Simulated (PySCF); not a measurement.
Choosing a molecule for a target property.

Each SMILES stands for a single optimised conformer of the isolated species, non-relativistic unless stated; the electronic structure was computed with PySCF and density fitting.

Dipoles, sizes and rotational constants follow the conformer. The torsions of the flexible species, by atom-mapped SMILES:
- `[CH3:1][SiH2:2][C:3]([C:4]#[N:5])[SiH2:6][SiH3:7]`: C1–Si2–C3–C4 50°, Si2–C3–Si6–Si7 80°
- `[CH3:1][S@@:2](=[O:3])[CH:4][C:5](=[O:6])[OH:7]`: C1–S2–C4–C5 64°, S2–C4–C5–O6 -10°, H–O7–C5–C4 178°
- `[CH2:1]=[C:2][CH2:3][C:4](=[CH2:5])[CH3:6]`: C1–C2–C3–C4 -5°, C2–C3–C4–C5 97°

Question: Wanted: smallest rotational constant between 1 GHz and 1.7 GHz (GFN2-xTB) and isotropic g value above 2.0024 (unrestricted B3LYP/pcH-1, mean-field spin–orbit), at GFN2-xTB geometries. Which candidate meets both?
A. `C[SiH2][C](C#N)[SiH2][SiH3]` [radical]
B. `[CH2][C@@H]1C=C(C)C1` [radical]
C. `C[S@@](=O)[CH]C(=O)O` [radical]
D. `[C](CC(C)=C)=C` [radical]

Answer: C. Computed values:
| species | smallest rotational constant | isotropic g value |
| --- | --- | --- |
| C[SiH2][C](C#N)[SiH2][SiH3] [radical] | 0.753 GHz | 2.00353 |
| C[S@@](=O)[CH]C(=O)O [radical] | 1.170 GHz | 2.00451 |
| [CH2][C@@H]1C=C(C)C1 [radical] | 2.192 GHz | 2.00256 |
| [C](CC(C)=C)=C [radical] | 2.352 GHz | 2.00219 |

Run times: 4 timed runs behind this (inputs of 12 to 17 atoms) took 35 s to 1.7 min of wall time each, on one thread of various AMD EPYC and Arm Neoverse processors. The hosts were shared, so the times are rough.
